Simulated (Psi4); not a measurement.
Input for Psi4:
```
memory 2 GB

molecule mol {
1 2
C     1.201570   -0.255639    0.050208
N    -0.073613    0.195773    0.078063
C    -1.277800    0.163281   -0.102305
H     1.820848    0.425783   -0.546726
H     1.598021   -0.303580    1.072312
H     1.292168   -1.265550   -0.392280
H    -1.824553   -0.676182   -0.555725
H    -1.913813    1.003263    0.188565
}

set {
  basis 6-31g*
  reference uks
}

energy('scan')
print_variables()
```

What does this run give for the number of basis functions, nuclear repulsion energy, total energy, <S^2>?


The number of basis functions is 55 and the nuclear repulsion energy comes out as 72.9094 Eh. The total energy comes out as -133.545358 Ha and the <S^2> is 0.768.

These values belong to the state on which the SCF converged, which isn't shown to be the lowest.

Roughly what does it cost on one core?

about 20 core-seconds (a rough figure).
